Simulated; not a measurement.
Consider the redistribution: `OB1OC1Br` + `O[SiH](O)O[SiH2]F` → `BrC1BO1` + `O[Si](O)(O)O[SiH2]F`.

Calculated with an electronic-structure code (gas phase, PBE0-D4/def2-TZVP geometries, no zero-point term in ΔE). CCSD(T)/CBS adds triple-zeta CCSD(T) − MP2 to the extrapolated MP2 energy (def2 sets, frozen cores). For Br outer-core shells are correlated without core-valence functions, which leaves a few kJ/mol of doubt a bond. Scalar relativity is left out up to krypton. One conformer a species, not always the lowest.

```
              species  CCSD(T)/CBS(def2) energy (Eh)
           `OB1OC1Br`                    -2787.75671
  `O[SiH](O)O[SiH2]F`                     -906.76209
            `BrC1BO1`                    -2712.51895
`O[Si](O)(O)O[SiH2]F`                     -982.00335
```

Problem. Work out ΔE.

Solution. ΔE = (-2712.51895) + (-982.00335) − (-2787.75671) − (-906.76209) = -0.00350 Eh = -9.2 kJ/mol.

Largest T1 diagnostic among the species: 0.013.

From BLYP to BHLYP (50 % exact exchange), in def2-TZVPP and without D4, ΔE moves by −9.7 kJ/mol. The D4 term adds −3.6 kJ/mol with B3LYP and −1.9 kJ/mol with PBE0; it sums over pairs of atoms, weighted by their polarisabilities, and B3LYP, whose exchange is more repulsive, gets the larger term.

B3LYP here is the variant with VWN-RPA as its local correlation; programs differ in this.

Wall-clock times of runs on species here: CCSD(T)/def2-TZVPP single point (4 runs), 29 s to 16 min each. They ran on 2 to 4 threads of Arm Neoverse N1 or Arm Neoverse V1 (where recorded), plus one NVIDIA H100 GPU for one of the runs. Some shared hosts and GPUs; development build.
